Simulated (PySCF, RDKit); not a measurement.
Positional isomers: quinoline silyl. All species are isolated molecules in the gas phase. Strings in code marks are SMILES.

Quantity: electronic energy of isomers of C9H9NSi relative to `[SiH3]c1cccc2cccnc12`, in kcal/mol. Force-field values (RDKit) are differences of steric energies, which aren't made for comparing isomers with other bonds.

Level 1: B3LYP/3-21G // PBE-D3(BJ)/def2-SVP (PySCF)
Level 2: B3LYP/6-31G* // PBE-D3(BJ)/def2-SVP (PySCF)
Level 3: PBE/6-31G* // PBE-D3(BJ)/def2-SVP (PySCF)
Level 4: UFF, relaxed from the DFT geometry (RDKit)

```csv
species,level 2,level 3,level 4
`[SiH3]c1cnc2ccccc2c1`,2.17,2.48,-1.17
`[SiH3]c1cccc2ncccc12`,3.31,3.20,1.87
`[SiH3]c1ccc2cccnc2c1`,2.67,2.99,-1.22
`[SiH3]c1ccc2ccccc2n1`,3.61,3.96,-1.55
`[SiH3]c1ccc2ncccc2c1`,2.54,2.87,-1.23
`[SiH3]c1ccnc2ccccc12`,3.68,3.58,1.85
```

Task: What does level 1 give for each, and how far do the other levels lie from it on average?

Result: 
- `[SiH3]c1cnc2ccccc2c1`: 4.49
- `[SiH3]c1cccc2ncccc12`: 5.33
- `[SiH3]c1ccc2cccnc2c1`: 5.04
- `[SiH3]c1ccc2ccccc2n1`: 4.83
- `[SiH3]c1ccc2ncccc2c1`: 5.04
- `[SiH3]c1ccnc2ccccc12`: 5.56
Mean absolute difference from level 1, which has limits of its own, over these rows (drawn at random from the members that have all these levels): level 2 2.05 kcal/mol, level 3 1.87 kcal/mol, level 4 5.29 kcal/mol.
